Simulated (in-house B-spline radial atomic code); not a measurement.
Whole-atom quantities along the 65-electron series, configuration [Kr] 4d10 4f14 5s2 5p3. Computed with a B-spline radial code for spherical atoms: non-relativistic Hartree-Fock, average of the configuration, point nuclei.

For ions that NIST doesn't list, the configuration is carried over from the isoelectronic series.

This level leaves out relativity, spin-orbit splitting included, which matters for heavy ions.

```json
{"ion": "Th25+", "Z": "90", "E/Z² (Eh)": "-2.9769", "Σ<r²> (bohr²)": "8.3588", "n(0)/Z³ (bohr⁻³)": "0.72136", "Lamb diamagnetic shielding (ppm)": "10987", "repulsion over attraction": "0.1343"}
{"ion": "Pa26+", "Z": "91", "E/Z² (Eh)": "-2.9871", "Σ<r²> (bohr²)": "8.0397", "n(0)/Z³ (bohr⁻³)": "0.72166", "Lamb diamagnetic shielding (ppm)": "11133.1", "repulsion over attraction": "0.13322"}
{"ion": "U27+", "Z": "92", "E/Z² (Eh)": "-2.9971", "Σ<r²> (bohr²)": "7.7396", "n(0)/Z³ (bohr⁻³)": "0.72196", "Lamb diamagnetic shielding (ppm)": "11279.2", "repulsion over attraction": "0.13215"}
{"ion": "Np28+", "Z": "93", "E/Z² (Eh)": "-3.0069", "Σ<r²> (bohr²)": "7.457", "n(0)/Z³ (bohr⁻³)": "0.72224", "Lamb diamagnetic shielding (ppm)": "11425.3", "repulsion over attraction": "0.13108"}
{"ion": "Pu29+", "Z": "94", "E/Z² (Eh)": "-3.0166", "Σ<r²> (bohr²)": "7.1905", "n(0)/Z³ (bohr⁻³)": "0.72253", "Lamb diamagnetic shielding (ppm)": "11571.3", "repulsion over attraction": "0.13003"}
{"ion": "Am30+", "Z": "95", "E/Z² (Eh)": "-3.0261", "Σ<r²> (bohr²)": "6.9388", "n(0)/Z³ (bohr⁻³)": "0.72281", "Lamb diamagnetic shielding (ppm)": "11717.3", "repulsion over attraction": "0.129"}
{"ion": "Cm31+", "Z": "96", "E/Z² (Eh)": "-3.0355", "Σ<r²> (bohr²)": "6.7008", "n(0)/Z³ (bohr⁻³)": "0.72308", "Lamb diamagnetic shielding (ppm)": "11863.3", "repulsion over attraction": "0.12797"}
{"ion": "Bk32+", "Z": "97", "E/Z² (Eh)": "-3.0447", "Σ<r²> (bohr²)": "6.4754", "n(0)/Z³ (bohr⁻³)": "0.72335", "Lamb diamagnetic shielding (ppm)": "12009.2", "repulsion over attraction": "0.12696"}
{"ion": "Cf33+", "Z": "98", "E/Z² (Eh)": "?", "Σ<r²> (bohr²)": "?", "n(0)/Z³ (bohr⁻³)": "?", "Lamb diamagnetic shielding (ppm)": "?", "repulsion over attraction": "?"}
{"ion": "Es34+", "Z": "99", "E/Z² (Eh)": "-3.0626", "Σ<r²> (bohr²)": "6.0589", "n(0)/Z³ (bohr⁻³)": "0.72388", "Lamb diamagnetic shielding (ppm)": "12301.1", "repulsion over attraction": "0.12497"}
{"ion": "Fm35+", "Z": "100", "E/Z² (Eh)": "-3.0714", "Σ<r²> (bohr²)": "5.8662", "n(0)/Z³ (bohr⁻³)": "0.72413", "Lamb diamagnetic shielding (ppm)": "12447", "repulsion over attraction": "0.12399"}
{"ion": "Md36+", "Z": "101", "E/Z² (Eh)": "-3.08", "Σ<r²> (bohr²)": "5.6829", "n(0)/Z³ (bohr⁻³)": "0.72439", "Lamb diamagnetic shielding (ppm)": "12592.9", "repulsion over attraction": "0.12302"}
{"ion": "No37+", "Z": "102", "E/Z² (Eh)": "?", "Σ<r²> (bohr²)": "?", "n(0)/Z³ (bohr⁻³)": "?", "Lamb diamagnetic shielding (ppm)": "?", "repulsion over attraction": "?"}
{"ion": "Lr38+", "Z": "103", "E/Z² (Eh)": "-3.0969", "Σ<r²> (bohr²)": "5.3422", "n(0)/Z³ (bohr⁻³)": "0.72488", "Lamb diamagnetic shielding (ppm)": "12884.6", "repulsion over attraction": "0.12113"}
{"ion": "Rf39+", "Z": "104", "E/Z² (Eh)": "?", "Σ<r²> (bohr²)": "?", "n(0)/Z³ (bohr⁻³)": "?", "Lamb diamagnetic shielding (ppm)": "?", "repulsion over attraction": "?"}
{"ion": "Db40+", "Z": "105", "E/Z² (Eh)": "-3.1132", "Σ<r²> (bohr²)": "5.0323", "n(0)/Z³ (bohr⁻³)": "0.72536", "Lamb diamagnetic shielding (ppm)": "13176.3", "repulsion over attraction": "0.11928"}
```

(1) Fill in the row of Cf33+.

(2) Fill in the row of No37+.

(3) Fill in the row of Rf39+.

(4) With what power of Z does the column «Σ<r²> (bohr²)» change over this range?

## Answers

(1) E/Z² (Eh): -3.0537; Σ<r²> (bohr²): 6.2617; n(0)/Z³ (bohr⁻³): 0.72362; Lamb diamagnetic shielding (ppm): 12155.2; repulsion over attraction: 0.12595.

(2) E/Z² (Eh): -3.0885; Σ<r²> (bohr²): 5.5085; n(0)/Z³ (bohr⁻³): 0.72464; Lamb diamagnetic shielding (ppm): 12738.8; repulsion over attraction: 0.12207.

(3) E/Z² (Eh): -3.1051; Σ<r²> (bohr²): 5.1837; n(0)/Z³ (bohr⁻³): 0.72512; Lamb diamagnetic shielding (ppm): 13030.5; repulsion over attraction: 0.1202.

(4) A fit of the logarithm of its size against log Z from Z = 90 to 105 has slope -3.29. Unscreened non-relativistic hydrogenic orbitals would give -2.

Run times: 16 timed runs behind this took 0.07 to 0.25 s of wall time each (median 0.1 s), on one thread (processor not recorded).
